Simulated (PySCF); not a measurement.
The aim was a calculation of CH$_{3}$O, charge +1, singlet, geometry from GFN2-xTB with MP2/def2-SVP in PySCF.

Input for PySCF:
```python
from pyscf import gto, scf, mp

mol = gto.M(
    atom='''
O    -0.10364914   -0.12932954    0.58989088
C     0.11172867    0.04016533   -0.60083038
H     0.14193939    1.01608503   -1.10404748
H     0.28838394   -0.85776849
H    -0.27150229    0.63532785    1.20123344
''',
    basis='def2-svp',
    charge=1,
    spin=0,
    verbose=4,
)

mf = scf.RHF(mol)
mf.kernel()

pt = mp.MP2(mf)
pt.kernel()
print('E(MP2) = %.10f' % pt.e_tot)
```

What the program printed (banner, timings and long lists left out):

```
Traceback (most recent call last):
  File "input.py", line 3, in <module>
  File "site-packages/pyscf/gto/mole.py", line 119, in M
  File "site-packages/pyscf/gto/mole.py", line 2558, in build
  File "site-packages/pyscf/gto/mole.py", line 394, in format_atom
  File "site-packages/pyscf/gto/mole.py", line 394, in <listcomp>
  File "site-packages/pyscf/gto/mole.py", line 372, in str2atm
ValueError: Coordinates error in H     0.28838394   -0.85776849
```

**Question.** Find the mistake and give the fix.

**Answer.** The z coordinate of atom 4 was lost. The program stops before any SCF cycle: `ValueError: Coordinates error in H     0.28838394   -0.85776849`. Mend: give three coordinates.
```diff
     atom='''
-O    -0.10364914   -0.12932954    0.58989088
-C     0.11172867    0.04016533   -0.60083038
-H     0.14193939    1.01608503   -1.10404748
-H     0.28838394   -0.85776849
-H    -0.27150229    0.63532785    1.20123344
+O    -0.103649   -0.129330    0.589891
+C     0.111729    0.040165   -0.600830
+H     0.141939    1.016085   -1.104047
+H     0.288384   -0.857768   -1.211331
+H    -0.271502    0.635328    1.201233
 ''',
```
The mended run converges to -114.38252 Eh.
